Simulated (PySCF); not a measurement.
H4Cl2Ga2, singlet, at a GFN2-xTB geometry (such geometries of metal compounds can be far from the true shape); B3LYP/6-31G in PySCF.

Here is a job for PySCF.
```python
from pyscf import gto, scf, dft

mol = gto.Mole()
mol.atom = '''
    Ga    1.62823657   -0.00036329   -0.00619101
    Ga   -1.62823657    0.00036329    0.00619101
    Cl    0.00032830    1.60113949   -0.00761274
    H     2.36593194    0.00596088    1.35574437
    H     2.35555095   -0.00701433   -1.37369677
    Cl   -0.00032830   -1.60113949    0.00761274
    H    -2.35555095    0.00701433    1.37369677
    H    -2.36593194   -0.00596088   -1.35574437
'''
mol.basis = '6-31g'
mol.verbose = 4
mol.build()

mf = dft.RKS(mol)
mf.xc = 'b3lyp'
mf.level_shift = 0.3
mf.max_cycle = 100
mf.kernel()
```

Problem. What does PySCF print? Leave out banner, timings and long lists.

Solution. 
```
PySCF version 2.14.0

[INPUT] verbose = 4
[INPUT] num. atoms = 8
[INPUT] num. electrons = 100
[INPUT] charge = 0
[INPUT] spin (= nelec alpha-beta = 2S) = 0
[INPUT] symmetry False subgroup None
[INPUT] Mole.unit = angstrom
[INPUT] Symbol           X                Y                Z      unit          X                Y                Z       unit  Magmom
[INPUT]  1 Ga     1.628236570000  -0.000363290000  -0.006191010000 AA    3.076921183301  -0.000686518604  -0.011699313334 Bohr   0.0
[INPUT]  2 Ga    -1.628236570000   0.000363290000   0.006191010000 AA   -3.076921183301   0.000686518604   0.011699313334 Bohr   0.0
[INPUT]  3 Cl     0.000328300000   1.601139490000  -0.007612740000 AA    0.000620397087   3.025715123326  -0.014385993658 Bohr   0.0
[INPUT]  4 H      2.365931940000   0.005960880000   1.355744370000 AA    4.470963395961   0.011264430661   2.561985554221 Bohr   0.0
[INPUT]  5 H      2.355550950000  -0.007014330000  -1.373696770000 AA    4.451346167959  -0.013255162647  -2.595910673500 Bohr   0.0
[INPUT]  6 Cl    -0.000328300000  -1.601139490000   0.007612740000 AA   -0.000620397087  -3.025715123326   0.014385993658 Bohr   0.0
[INPUT]  7 H     -2.355550950000   0.007014330000   1.373696770000 AA   -4.451346167959   0.013255162647   2.595910673500 Bohr   0.0
[INPUT]  8 H     -2.365931940000  -0.005960880000  -1.355744370000 AA   -4.470963395961  -0.011264430661  -2.561985554221 Bohr   0.0

nuclear repulsion = 773.893596473094
number of shells = 44
number of NR pGTOs = 288
number of NR cGTOs = 88
basis = 6-31g
ecp = {}

******** <class 'pyscf.dft.rks.RKS'> ********
method = RKS
initial guess = minao
damping factor = 0
level_shift factor = 0.3
DIIS = <class 'pyscf.scf.diis.CDIIS'>
diis_start_cycle = 1
diis_space = 8
diis_damp = 0
SCF conv_tol = 1e-09
SCF conv_tol_grad = None
SCF max_cycles = 100
direct_scf = True
direct_scf_tol = 1e-13
XC library pyscf.dft.libxc version 7.1.2
    S. Lehtola, C. Steigemann, M. J. T. Oliveira, and M. A. L. Marques,  SoftwareX 7, 1–5 (2018)
XC functionals = b3lyp
    P. J. Stephens, F. J. Devlin, C. F. Chabalowski, and M. J. Frisch,  J. Phys. Chem. 98, 11623 (1994)
radial grids:
    Treutler-Ahlrichs [JCP 102, 346 (1995); DOI:10.1063/1.469408] (M4) radial grids

becke partition: Becke, JCP 88, 2547 (1988); DOI:10.1063/1.454033
pruning grids: <function nwchem_prune>
grids dens level: 3
symmetrized grids: False
atomic radii adjust function: <function treutler_atomic_radii_adjust>
small_rho_cutoff = 0
Set gradient conv threshold to 3.16228e-05
Initial guess from minao.
tot grids = 118800
init E= -4771.22943760223
  HOMO = -0.172090295904581  LUMO = 0.200792647122503  gap/eV = 10.14666
cycle= 1 E= -4771.90851686269  delta_E= -0.679  |g|= 0.342  |ddm|= 2.61
  HOMO = -0.304551427182585  LUMO = 0.236763661126836  gap/eV = 14.72993
cycle= 2 E= -4771.96070569151  delta_E= -0.0522  |g|= 0.168  |ddm|= 0.867
  HOMO = -0.308395761610421  LUMO = 0.248547897281006  gap/eV = 15.15521
cycle= 3 E= -4771.96606540661  delta_E= -0.00536  |g|= 0.0546  |ddm|= 0.196
  HOMO = -0.304736123076559  LUMO = 0.253779089826157  gap/eV = 15.19797
cycle= 4 E= -4771.96674925337  delta_E= -0.000684  |g|= 0.0156  |ddm|= 0.0716
  HOMO = -0.302426659928386  LUMO = 0.255574330583518  gap/eV = 15.18398
cycle= 5 E= -4771.96684904117  delta_E= -9.98e-05  |g|= 0.00502  |ddm|= 0.035
  HOMO = -0.302906395785958  LUMO = 0.254888694952407  gap/eV = 15.17838
cycle= 6 E= -4771.96686447188  delta_E= -1.54e-05  |g|= 0.00164  |ddm|= 0.0123
  HOMO = -0.303035452748357  LUMO = 0.254820027186247  gap/eV = 15.18002
cycle= 7 E= -4771.96686735874  delta_E= -2.89e-06  |g|= 0.000724  |ddm|= 0.00556
  HOMO = -0.302991021896495  LUMO = 0.254844934226766  gap/eV = 15.17949
cycle= 8 E= -4771.966867937  delta_E= -5.78e-07  |g|= 0.000316  |ddm|= 0.00249
  HOMO = -0.302996163238962  LUMO = 0.254844552017921  gap/eV = 15.17962
cycle= 9 E= -4771.96686805317  delta_E= -1.16e-07  |g|= 0.00014  |ddm|= 0.0011
  HOMO = -0.302997188708412  LUMO = 0.254842530953942  gap/eV = 15.17959
cycle= 10 E= -4771.9668680767  delta_E= -2.35e-08  |g|= 6.49e-05  |ddm|= 0.000479
  HOMO = -0.302996840313649  LUMO = 0.254842976140143  gap/eV = 15.17959
cycle= 11 E= -4771.96686808169  delta_E= -4.99e-09  |g|= 3.02e-05  |ddm|= 0.000215
  HOMO = -0.302996837977301  LUMO = 0.254843037414002  gap/eV = 15.17960
cycle= 12 E= -4771.96686808277  delta_E= -1.08e-09  |g|= 1.42e-05  |ddm|= 9.75e-05
  HOMO = -0.302996822862261  LUMO = 0.254843022775516  gap/eV = 15.17960
cycle= 13 E= -4771.96686808301  delta_E= -2.38e-10  |g|= 6.75e-06  |ddm|= 4.46e-05
  HOMO = -0.302996725049189  LUMO = -0.0451568579822181  gap/eV = 7.01618
Extra cycle  E= -4771.96686808309  delta_E= -8.28e-11  |g|= 3.98e-06  |ddm|= 3.77e-05
converged SCF energy = -4771.96686808309
```
